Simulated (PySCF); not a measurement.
F$_{6}$Mo, triplet (typed; the unrestricted solution is spin-contaminated), geometry from GFN2-xTB (such geometries of metal compounds can be far from the true shape) (the multiplicity is a formal guess; the ground state of d$^0$ MoF$_6$ is a closed-shell singlet) (all electrons, no relativity); HF/3-21G (PySCF).

Starting point, a job that works:

PySCF was given this input:
```python
from pyscf import gto, scf

mol = gto.M(
    atom='''
Mo   -0.000000   -0.000000    0.000000
F     1.281024   -0.228404   -1.426512
F    -1.281024    0.228404    1.426512
F    -1.086249    0.730170   -1.092374
F    -1.103351   -1.584069    0.038334
F     1.103351    1.584069   -0.038334
F     1.086249   -0.730170    1.092374
''',
    basis='3-21g',
    charge=0,
    spin=2,
    verbose=4,
)

mf = scf.UHF(mol)
mf.kernel()
mf.analyze()
```

It converges to -4549.78967 Eh.

Edit:
```diff
 mf = scf.UHF(mol)
+mf.max_cycles = 200
+mf.conv_tol = 1e-2
 mf.kernel()
```

**Question.** What does the program do after this edit?

**Answer.** mf.max_cycles is no attribute (max_cycle is), and conv_tol is loose. The run ends without an error, but with the wrong result: -4549.78940 Eh against -4549.78967 Eh for the correct input (0.167 kcal/mol). Signs: <S^2> 2.09 in place of 2.11.

Edit:
```diff
-mf = scf.UHF(mol)
+mf = scf.RHF(mol)
 mf.kernel()
```

**Question.** What does the program do after this edit?

**Answer.** A restricted method was typed for an open shell. The run ends without an error, but with the result of another method (restricted open-shell): -4549.84875 Eh against -4549.78967 Eh for the correct input (-37.07 kcal/mol). Signs: <S^2> 2.00 in place of 2.11. The lowest UHF solution can never lie above ROHF, so this drop is not the effect of the spin restriction: the UHF run of the starting point converged on a higher SCF solution, with different Mulliken charges on the fluorines.

Edit:
```diff
     basis='3-21g',
-    charge=0,
+    charge=1,
     spin=2,
```

**Question.** What happens when this is run?

**Answer.** The charge was typed as 1. The program stops before any SCF cycle: `RuntimeError: Electron number 95 and spin 2 are not consistent`.

Edit:
```diff
 mf = scf.UHF(mol)
-mf.kernel()
-mf.analyze()
+mf.kernel
+print('E =', mf.e_tot)
```

**Question.** What happens when this is run?

**Answer.** mf.kernel was named but not called. No SCF is run; the script ends without an error and prints an energy of 0.
